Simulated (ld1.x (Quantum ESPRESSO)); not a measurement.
## Plane-wave convergence, TM semilocal potential for Rb

Rb, norm-conserving Troullier–Martins (semilocal form), made with ld1.x (Quantum ESPRESSO) 7.5 (PBE, scalar-relativistic). Core [Ar] 3d10, reference 4s2 4p6 5s1 5p0. Waves: 4s (bound): rc 2.05 bohr; 4p (bound): rc 2.30 bohr; 4d channel at 0.2 Ry: rc 1.95 bohr. Local part: the d channel. Core correction: a·sin(br)/r model core inside 1.40 bohr.

Occupied shells without a wave of their own: 5s. They enter only through the test configuration that unscreens the potential, and ld1.x also counts them in the model core charge.

The pseudo-atom Hamiltonian at the reference potential is diagonalised in spherical Bessel functions j_l(qr) that vanish at 20 bohr, with q² up to the cutoff. All-electron valence levels (Ry): 4s -2.3441, 5s -0.1640, 4p -1.1733, 5p -0.0550.

**Question.** How do the lowest levels (Ry) of each channel move with the cutoff, and are there ghosts?

**Answer.**

```json
{"cutoff (Ry)": "8", "s #1": "-2.2772", "s #2": "-0.1714", "s #3": "0.0054", "p #1": "-1.1254", "p #2": "-0.0523", "d #1": "0.0068", "d #2": "0.0820", "Σ f·Δε (mRy)": "424.8"}
{"cutoff (Ry)": "10", "s #1": "-2.2946", "s #2": "-0.1715", "s #3": "0.0054", "p #1": "-1.1581", "p #2": "-0.0541", "d #1": "0.0055", "d #2": "0.0796", "Σ f·Δε (mRy)": "193.3"}
{"cutoff (Ry)": "12", "s #1": "-2.3147", "s #2": "-0.1721", "s #3": "0.0053", "p #1": "-1.1698", "p #2": "-0.0548", "d #1": "0.0046", "d #2": "0.0780", "Σ f·Δε (mRy)": "82.5"}
{"cutoff (Ry)": "15", "s #1": "-2.3299", "s #2": "-0.1729", "s #3": "0.0050", "p #1": "-1.1729", "p #2": "-0.0551", "d #1": "0.0040", "d #2": "0.0770", "Σ f·Δε (mRy)": "32.7"}
{"cutoff (Ry)": "18", "s #1": "-2.3398", "s #2": "-0.1739", "s #3": "0.0048", "p #1": "-1.1729", "p #2": "-0.0551", "d #1": "0.0036", "d #2": "0.0763", "Σ f·Δε (mRy)": "11.8"}
{"cutoff (Ry)": "21", "s #1": "-2.3409", "s #2": "-0.1742", "s #3": "0.0047", "p #1": "-1.1730", "p #2": "-0.0551", "d #1": "0.0035", "d #2": "0.0761", "Σ f·Δε (mRy)": "8.7"}
{"cutoff (Ry)": "30", "s #1": "-2.3417", "s #2": "-0.1743", "s #3": "0.0046", "p #1": "-1.1733", "p #2": "-0.0552", "d #1": "0.0034", "d #2": "0.0759", "Σ f·Δε (mRy)": "5.2"}
{"cutoff (Ry)": "35", "s #1": "-2.3430", "s #2": "-0.1744", "s #3": "0.0046", "p #1": "-1.1733", "p #2": "-0.0552", "d #1": "0.0034", "d #2": "0.0759", "Σ f·Δε (mRy)": "2.5"}
{"cutoff (Ry)": "40", "s #1": "-2.3438", "s #2": "-0.1744", "s #3": "0.0046", "p #1": "-1.1733", "p #2": "-0.0552", "d #1": "0.0034", "d #2": "0.0759", "Σ f·Δε (mRy)": "0.8"}
{"cutoff (Ry)": "45", "s #1": "-2.3440", "s #2": "-0.1744", "s #3": "0.0046", "p #1": "-1.1733", "p #2": "-0.0552", "d #1": "0.0034", "d #2": "0.0759", "Σ f·Δε (mRy)": "0.3"}
{"cutoff (Ry)": "50", "s #1": "-2.3440", "s #2": "-0.1744", "s #3": "0.0046", "p #1": "-1.1733", "p #2": "-0.0552", "d #1": "0.0034", "d #2": "0.0759", "Σ f·Δε (mRy)": "0.2"}
{"cutoff (Ry)": "400", "s #1": "-2.3441", "s #2": "-0.1745", "s #3": "0.0046", "p #1": "-1.1733", "p #2": "-0.0552", "d #1": "0.0034", "d #2": "0.0759", "Σ f·Δε (mRy)": "0.0"}
```

Result: no extra level below or beside the all-electron valence levels (s, p, d tested); the semilocal form is local in each channel, so this says nothing of the separable form that plane-wave codes build from it; 10 mRy is reached at 21 Ry and 1 mRy at 40 Ry.

ld1.x takes every shell without a wave as core, so the model core holds the 5s electrons as well and exchange and correlation see them twice. This cancels in the reference configuration, but the file is broken for other ones, and its errors say nothing about a proper core correction. 1 of 5 tests not solved or not reliable.

The run behind this took 2.1 s of wall time on one thread (processor not recorded).
